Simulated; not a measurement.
Geometry (Å), basis cc-pV5Z:
```xyz
2

B      0.00000     0.00000    -0.19866
H      0.00000     0.00000     0.99332
```

Output of a run of the program:

```
WARN dft: RAYON_NUM_THREADS=1 ignored (pool sized by the plan → 1); use --threads N
Functional definition: HF
integrals: 0.54 GiB planned
887 factors; integrals over basis functions are off by at most 1.1e-3 eV
mean field: 0.31 GiB planned
mean field evaluation 1: about -682.4743 eV, gradient 7.3e0 eV
mean field evaluation 2: about -682.4750 eV, gradient 7.3e0 eV
mean field evaluation 4: about -683.4549 eV, gradient 1.2e0 eV
mean field evaluation 8: about -683.5041 eV, gradient 1.1e-3 eV
mean field evaluation 16: about -683.5026 eV, gradient 1.8e-1 eV
mean field evaluation 32: about -683.5103 eV, gradient 1.2e-1 eV
mean field -683.50409808 eV, -25.1183123087 hartree, gradient 1.9e-6 eV, S^2 2.002714; 2 other end points of the search recorded, 0 dependent functions left out
1 core orbitals not correlated
reference -683.50409808 eV, -25.1183123087 hartree; 3, 1 occupied and 142, 144 virtual orbitals, 887 factors
second order -1.49795855 eV of doubles, -0.00000000 eV of singles
coupled cluster: 1.32 GiB planned
cycle   1  -1.71481046 eV  change   -2.2e-1 eV  update   3.9e-2
cycle   2  -1.82983079 eV  change   -1.2e-1 eV  update   1.8e-2
cycle   3  -1.83825345 eV  change   -8.4e-3 eV  update   7.7e-3
cycle   4  -1.84166771 eV  change   -3.4e-3 eV  update   2.5e-3
cycle   5  -1.84167164 eV  change   -3.9e-6 eV  update   8.5e-4
cycle   6  -1.84157128 eV  change    1.0e-4 eV  update   2.2e-4
cycle   7  -1.84167506 eV  change   -1.0e-4 eV  update   7.8e-5
cycle   8  -1.84166057 eV  change    1.4e-5 eV  update   2.6e-5
cycle   9  -1.84165397 eV  change    6.6e-6 eV  update   8.4e-6
cycle  10  -1.84165751 eV  change   -3.5e-6 eV  update   2.6e-6
perturbative correction -0.04350669 eV, -0.0015988414 hartree
Total energy: -685.38926228 eV, -25.1875908152 hartree
```

**Question.** Write an input that produces this run.

**Answer.** The run is BH in its triplet state (S² ≈ 2, two unpaired electrons), an excited state; the molecule's ground state is a closed-shell singlet. One answer among several that fit: 
Input:
```yaml
crystal:
  periodic: [false, false, false]
  atoms:
    - {symbol: B, position_ang: [-0.00000000, -0.00000000, -0.19866434]}
    - {symbol: H, position_ang: [0.00000000, 0.00000000, 0.99332168]}
basis:
  gaussian:
    orbitals: cc-pV5Z
magnetization: {spin_polarized: true, initial_magnetization: 2}
correlation: {method: ccsd_t, electrons: outside_noble_gas}
```
